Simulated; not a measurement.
All-electron atom: Ti3+ in [Ne] 3s1 3p6 3d1 4p1 (not the ground configuration). Calculated with a radial shooting solver on a logarithmic mesh with Libxc functionals: scalar-relativistic Kohn-Sham, MS2 meta-GGA, spin-polarised, spherical densities, finite nucleus; open shells are filled with parallel spins first; meta-GGA in the generalised Kohn-Sham scheme; Fermi nuclear charge, rms radius 3.5921 fm.

Normalised radial functions P(r) = r R(r), r in bohr:

```
   r/bohr * 3p up, o 3d down, + 4p up (the largest magnitude, 1.07, reaches the edge; | marks zero, & curves that meet)
 0.005747                             &
 0.006531                             &
 0.007483                             &
 0.008505                             &
 0.009744                             &
  0.01107                             &
  0.01259                             &
  0.01442                             &*
  0.01639                             &*
  0.01878                             &*
  0.02134                             &*
  0.02426                             o&
  0.02779                             o+*
  0.03158                             o+*
  0.03618                             o+ *
  0.04113                             o+ *
  0.04674                             o + *
  0.05355                             o +  *
  0.06086                             o +   *
  0.06973                             o  +   *
  0.07925                             |o +    *
   0.0908                             |o  +     *
   0.1032                             |o  +      *
   0.1173                             |o   +      *
   0.1344                             | o  +       *
   0.1527                             |  o +        *
    0.175                             |  o +        *
   0.1989                             |   o+        *
    0.226                             |    +o     *
    0.259                             |   +  o  *
   0.2943                             | +    * o
   0.3372                             |+ *       o
   0.3832                            &|            o
   0.4391                      *   +  |              o
    0.499                *       +    |                o
   0.5672           *          +      |                  o
   0.6498       *             +       |                    o
   0.7385    *               +        |                     o
   0.8461  *                  +       |                      o
   0.9616  *                   +      |                      o
    1.093    *                    +   |                     o
    1.252        *                    +                   o
    1.423            *                |   +             o
     1.63                *            |        +     o
    1.853                    *        |            &
    2.106                       *     |         o     +
    2.413                          *  |      o         +
    2.743                           * |    o           +
    3.142                            *|  o            +
    3.571                             * o          +
    4.091                             *o       +
     4.65                             &     +
    5.285                             &   +
    6.055                             & +
    6.882                             &+
    7.884                             &
    8.961                             &
```

3p up: eigenvalue -82.556 eV, 1 radial node at r = 0.369 bohr, <r> = 1.02 bohr, 90 % of the charge inside 1.55 bohr. 3d down (empty): eigenvalue -40.712 eV, 0 radial nodes, <r> = 1.18 bohr, 90 % of the charge inside 1.92 bohr. 4p up: eigenvalue -24.518 eV, 2 radial nodes at r = 0.356, 1.26 bohr, <r> = 2.81 bohr, 90 % of the charge inside 4.04 bohr.

Run time: the calculation behind this took 0.26 s (wall time) on one thread (processor not recorded).
